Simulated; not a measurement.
Results of a calculation; reference values are marked as such.
Numerical settings for the astatine ion At2+, [Hg] 6p3. Level of theory: Dirac Kohn-Sham, PBE, spin-unpolarised, spherical densities, finite nucleus; open shells fill j = l - 1/2 first; Fermi nuclear charge, rms radius 5.5391 fm (a radial shooting solver on a logarithmic mesh with Libxc functionals). The defaults (mesh step 0.008 in ln r, mesh end at 40 bohr or more with all orbitals vanishing there, Anderson mixing 0.5 over 9 steps, residual threshold near 1e-9 with the energy settled to 1e-9 hartree or 1e-11 of itself, here a cap of 78 iterations) give E = -22918.580 hartree and 6p3/2 at -21.641 eV in 15 iterations. Run on one thread of a shared host, so times are rough (Arm Neoverse N1): 0.23 s of CPU time, 0.23 s wall, 15 iterations on 2299 mesh points. Changes against that run (0 stands for a change within the tolerance of the run):

setting                     iterations  converged  E (mhartree)  e(6p3/2) (meV)  CPU (s)
mesh step in ln r 0.005             15        yes             0               0     0.36
mesh step in ln r 0.03              15        yes       +0.0169               0     0.08
mesh step in ln r 0.003             15        yes             0               0     0.58
mesh end (bohr) 12                  15        yes             0               0     0.22
mesh end (bohr) 400                 15        yes             0               0     0.24
residual threshold 1e-05            10        yes             0         -0.0378     0.18
residual threshold 1e-16            78         no             0               0      0.6
mixing 1                            12        yes             0               0      0.2
linear mixing, mixing 0.05          78         no        +0.138            -117        1
linear mixing, mixing 0.8           62        yes             0               0     0.77
mixing history 20                   20        yes             0               0     0.28
iteration cap 5                      5         no        +0.241           +4.21      0.1

No run marked as converged misses the energy by more than 1 mhartree. A mesh that ends early acts as a hard wall.
